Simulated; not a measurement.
Harmonic frequencies (cm⁻¹) at PBE0-D4/def2-TZVP from the program: 62, 76, 132, 161, 196, 302, 352, 438, 477, 556, 715, 761, 803, 815, 870, 882, 893, 1012, 1020, 1045, 1291, 1442, 1666, 2142, 2149, 2153, 2210, 3131, 3147, 3215.

Each molecule was computed in one conformer, which needn't be the lowest.

(1) Which molecule is it?
A. `C[N]([GeH3])[SiH2]F`
B. `C=C[SiH](F)[GeH3]`
C. `O[SiH](O)O[SiH](F)F`
D. `F[SiH2]O[SiH](F)F`

Results:

(1) B.

Wall times of runs on species here: PBE0-D4/def2-TZVP vibrational analysis (4 runs), 62 s to 2.3 min each. They ran on 2 to 4 threads of Arm Neoverse V1 (where recorded), plus one NVIDIA H100 GPU for 3 of the runs. Some shared hosts and GPUs; development build.
